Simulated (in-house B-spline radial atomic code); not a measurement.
Radial electron density of Po-, [Xe] 4f14 5d10 6s2 6p5. Method: scalar-relativistic (X2C) wB97X, spin-polarised, spherical fractional occupations, exact exchange averaged over the configuration, Fermi nucleus of rms radius 5.5628 fm. Calculated with a radial B-spline atomic code at the basis-set limit.

One-electron X2C: radii and densities carry no picture-change correction, so inner-shell <1/r> comes out high (for 1s by about 2 % at Z = 33, 5 % at 54, 10 % at 75, 30 % at 118) and <r> low.

Columns: r (bohr), 4πr²n(r) (electrons per bohr), bar.

```
0.000238     3.79 #
0.000299     5.13 #
0.000376    6.913 ##
0.000473    9.273 ###
0.000594    12.35 ###
0.000747    16.38 ####
0.000939    21.57 ######
 0.00118    28.17 ########
 0.00148    36.35 ##########
 0.00187     46.7 #############
 0.00234    58.46 ################
 0.00295    72.29 ####################
 0.00371    86.98 ########################
 0.00466    101.4 ############################
 0.00585    113.8 ###############################
 0.00736      122 #################################
 0.00925    124.1 ##################################
  0.0116    119.6 #################################
  0.0146    110.9 ##############################
  0.0184    104.1 #############################
  0.0231    106.9 #############################
   0.029      123 ##################################
  0.0365    146.4 ########################################
  0.0459    160.3 ############################################
  0.0577      152 ##########################################
  0.0725    131.3 ####################################
  0.0911    126.2 ###################################
   0.115      144 ########################################
   0.144    148.7 #########################################
   0.181    117.2 ################################
   0.227    87.78 ########################
   0.286    94.81 ##########################
   0.359    101.9 ############################
   0.452    75.06 #####################
   0.568    42.76 ############
   0.714    30.24 ########
   0.897    25.68 #######
    1.13    17.53 #####
    1.42    9.782 ###
    1.78    5.678 ##
    2.24    3.728 #
    2.82    2.388 #
    3.54    1.335 
    4.45   0.6312 
    5.59   0.2447 
    7.03  0.06945 
    8.84  0.01315 
    11.1 0.001689
```

On this grid the curve has 4 maxima, near 0.00925, 0.0459, 0.144, 0.359 bohr.

The 6p down radial function P(r) = rR(r), positive near the nucleus:

```csv
r (bohr),P
0.000594,0.0006271
0.000939,0.001189
0.00148,0.002286
0.00234,0.004479
0.00371,0.008846
0.00585,0.01712
0.00925,0.03206
0.0146,0.05547
0.0231,0.08287
0.0365,0.09075
0.0577,0.03535
0.0911,-0.08378
0.144,-0.1103
0.227,0.08949
0.359,0.1501
0.568,-0.1847
0.897,-0.2099
1.42,0.305
2.24,0.6132
3.54,0.4796
5.59,0.2309
8.84,0.05777
```

Time and hardware: the calculation behind this took 5.6 s of wall time on one thread (processor not recorded).
